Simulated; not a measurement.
Ts, configuration [Rn] 5f14 6d10 7s2 7p5 (a chosen configuration; the ground configuration is not known). All-electron calculation, scalar-relativistic Kohn-Sham, XLYP, spin-polarised, spherical densities, point nucleus; open shells are filled with parallel spins first (spin-orbit coupling, left out, can overturn this in heavy ions). Program: a radial shooting solver on a logarithmic mesh with Libxc functionals.

Local quantities along the radius. ELF = 1/(1 + alpha^2) is the electron localisation function; alpha = (tau - tau_W)/tau_unif compares the Pauli kinetic energy density with that of the uniform gas (summed over spins). tau is taken from the large components.

```
   r/bohr * ELF (the largest magnitude, 1, reaches the edge; | marks zero)
0.0006946 |                                                      *
0.0009489 |                                                      *
 0.001307 |                                                      *
   0.0018 |                                                      *
 0.002458 |                                                      *
 0.003386 |                                                     *
 0.004662 |                                                    *
 0.006421 |                                             *
 0.008772 |                           *
  0.01208 |                 *
  0.01664 |                         *
  0.02273 |                                       *
   0.0313 |                                       *
   0.0431 |                        *
  0.05936 |                     *
  0.08109 |                                    *
   0.1117 |                            *
   0.1538 |                    *
   0.2101 |                                     *
   0.2893 |                       *
   0.3984 |                        *
   0.5487 |                                 *
   0.7496 |                       *
    1.032 |                             *
    1.422 |                           *
    1.942 |                        *
    2.675 |                             *
    3.683 |                             *
    5.072 |             *
    6.929 | *
    9.543 *
```

On this mesh the ELF has minima near r = 0.012, 0.051, 0.13, 0.34, 0.75, 1.9 bohr, which separate the shells, and maxima near 0.027 (0.76), 0.081 (0.68), 0.21 (0.69), 0.47 (0.63), 1.2 (0.56), 3.1 (0.58).

Self-consistent cycle (total energy in hartree, residual of the potential): 1: -53193.58573, 2e+01; 2: -53195.53920, 1e+01; 3: -53190.37417, 2e+00; 4: -53189.28041, 3e-01; 5: -53189.30455, 2e-02; 6: -53189.31838, 3e-03; 7: -53189.31916, 4e-04; 8: -53189.31927, 2e-04; 9: -53189.31927, 1e-04; 10: -53189.31927, 2e-05; 11: -53189.31927, 5e-07; 12: -53189.31927, 4e-08; 13: -53189.31927, 2e-08.

Run time: the calculation behind this took 0.7 s on one thread of Intel Xeon Platinum 8259CL. The host was shared, so the time is rough.
